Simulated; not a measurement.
Exchange energies: the exact (Fock) value of the Kohn-Sham orbitals and density-functional approximations, as 100 (|E| - |E exact|)/|E exact|, negative where the magnitude is too small. Species: Tm33+ [Kr]; Cn [Rn] 5f14 6d10 7s2; Po4+ [Hg]. Calculated with a radial shooting solver on a logarithmic mesh with Libxc functionals: non-relativistic Kohn-Sham, LDA (Slater exchange, Perdew-Wang correlation), spin-polarised, spherical densities, point nucleus. Every spin shell is full or empty, so the densities are truly spherical. Functionals are evaluated on that one density, not self-consistently.

functional          Tm33+        Cn      Po4+
exact (hartree)  -220.221  -595.151  -371.948
LDA                 -4.87     -3.28     -3.74
B88                 +0.05     +0.02     +0.05
PBEsol              -2.25     -1.59     -1.78
revPBE              -0.26     -0.29     -0.27
PW91                -0.01     +0.01     +0.03
PW86                -0.22     -0.52     -0.42
B86b                -0.01     -0.05     -0.02
EV93                -0.24     -0.61     -0.53
revTPSS             -0.95     -0.89     -0.91
r2SCAN              -0.15     -0.27     -0.20
MS2                 -0.60     -0.70     -0.68
MVS                 -0.02     0.00     +0.06

Timing: 3 timed runs behind this took 0.16 to 0.35 s of wall time each, on one thread (processor not recorded).
